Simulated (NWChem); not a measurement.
```csv
,SMILES,formula,geometry optimised at
A,P#N,PN,PBE0/def2-SVP
B,CC(F)F,C2H4F2,PBE0/def2-SVP
C,c1ncncn1,C3H3N3,PBE0/def2-SVP
D,[GeH3][CH3],CH6Ge,PBE0/def2-SVP
```

Rank by dipole moment, lowest first, as NWChem gives it at M06-2X/def2-TZVPD.

C (0.00 D), D (0.64 D), B (2.25 D), A (3.03 D)
